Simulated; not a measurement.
Values are calculated unless marked as measured or tabulated.
Pt2+, 76 electrons, occupied as [Xe] 4f14 5d8. Level of theory: scalar-relativistic Kohn-Sham, PBE, spin-polarised, spherical densities, point nucleus; open shells are filled with parallel spins first (spin-orbit coupling, left out, can overturn this in heavy ions) (a radial shooting solver on a logarithmic mesh with Libxc functionals).

Normalised radial functions P(r) = r R(r), r in bohr:

r,4f up
0.002016,0.0000
0.002328,0.0000
0.002689,0.0000
0.003105,0.0000
0.003586,0.0000
0.004141,0.0000
0.004783,0.0000
0.005524,0.0000
0.006328,0.0000
0.007308,0.0000
0.00844,0.0001
0.009748,0.0001
0.01126,0.0002
0.013,0.0003
0.01501,0.0005
0.01734,0.0009
0.02003,0.0015
0.02313,0.0025
0.02671,0.0042
0.0306,0.0067
0.03534,0.0108
0.04081,0.0173
0.04714,0.0275
0.05444,0.0429
0.06287,0.0658
0.0726,0.0993
0.08385,0.1469
0.09684,0.2126
0.1118,0.3001
0.1281,0.4053
0.148,0.5414
0.1709,0.6999
0.1974,0.8736
0.2279,1.0495
0.2632,1.2107
0.304,1.3378
0.3511,1.4125
0.4055,1.4221
0.4683,1.3639
0.5408,1.2453
0.6196,1.0913
0.7155,0.9026
0.8264,0.7077
0.9543,0.5243
1.102,0.3652
1.273,0.2381
1.47,0.1444
1.698,0.0809
1.961,0.0415
2.264,0.0193
2.594,0.0084
2.996,0.0031
3.46,0.0010
3.996,0.0003
4.615,0.0001
5.33,0.0000

4f up: eigenvalue -91.153 eV, 0 radial nodes, <r> = 0.516 bohr, 90 % of the charge inside 0.834 bohr.

Timing: the calculation behind this took 0.4 s of wall time on one thread (processor not recorded).
